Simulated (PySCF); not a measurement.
Species: C₅H₆F₂O.
Atom-mapped SMILES: `[F:1][CH:2]([F:3])/[CH:4]=[CH:5]/[C@@H:6]1[CH2:7][O:8]1` (hydrogens: H9 on C2; H10 on C4; H11 on C5; H12 on C6; H13, H14 on C7)

The calculation used TDDFT wB97X-D/def2-SVPD, vertical, gas phase, core orbitals frozen in the response (PySCF). The structure is a single GFN2-xTB conformer in the gas phase; no vibrational or solvent corrections. Torsions of this conformer, `[F:1][CH:2]([F:3])/[CH:4]=[CH:5]/[C@@H:6]1[CH2:7][O:8]1`: F1–C2–C4–C5 3°, C4–C5–C6–C7 61°.

Kohn–Sham orbitals with the atoms that hold most of them (Löwdin shares over 4%, at most four atoms; ? is withheld):

```json
{"orbital": "LUMO+2", "ε (eV)": "2.76", "atoms": "O8 15%, H10 12%, C4 11%, H9 10%"}
{"orbital": "LUMO+1", "ε (eV)": "2.41", "atoms": "C7 19%, C6 13%, C5 12%, H13 10%"}
{"orbital": "LUMO", "ε (eV)": "?", "atoms": "?"}
{"orbital": "HOMO", "ε (eV)": "-9.70", "atoms": "C4 29%, C5 23%, O8 12%, C7 11%"}
{"orbital": "HOMO-1", "ε (eV)": "-10.47", "atoms": "?"}
{"orbital": "HOMO-2", "ε (eV)": "-11.73", "atoms": "F3 16%, C2 16%, F1 14%, C4 12%"}
{"orbital": "HOMO-3", "ε (eV)": "-12.06", "atoms": "O8 21%, C6 18%, C5 14%, C7 13%"}
```

**Question.** Which atoms hold the LUMO, and with what shares?

**Answer.** C5 (bonded to 2 C and H) 31%; C4 (bonded to 2 C and H) 28%; C2 (bonded to C, 2 F and H) 7%; C7 (bonded to C, O and 2 H) 6%.

**Question.** Give the leading atoms of the HOMO-1.

**Answer.** O8 (bonded to 2 C) 62%; C7 (bonded to C, O and 2 H) 10%; C6 (bonded to 2 C, O and H) 8%; C5 (bonded to 2 C and H) 6%. By element: oxygen 62%, carbon 24% or more.

**Question.** What is the LUMO energy, and the HOMO–LUMO gap?

**Answer.** ε(LUMO) = 1.08 eV; the gap is 10.77 eV (0.3959 hartree).

**Question.** How does S1 compare with the orbital gap of 10.77 eV?

**Answer.** S1 is at 6.64 eV (f = 0.211), 4.14 eV below the gap, made of HOMO→LUMO (69%), HOMO-1→LUMO (26%). Without the coupling terms of the response equations the lowest excitation would equal the gap.

**Question.** Give energy, strength and leading configuration of S3 and S4, and follow the Löwdin shares of the leading atoms from the occupied to the empty orbital.

**Answer.** 
- S3 (7.90 eV, f 0.0037), HOMO-2→LUMO (80%): F3 16% → at most 7%, C2 16% → 7%, C5 at most 13% → 31%, C4 12% → 28%
- S4 (8.04 eV, f 0.035), HOMO→LUMO+1 (85%): C4 29% → at most 10%, C5 23% → 12%, C7 11% → 19%, C6 at most 11% → 13%

Löwdin shares depend on the basis, the more so with diffuse functions.

On an x86-64 server with one thread (shared host), this took 62 s.
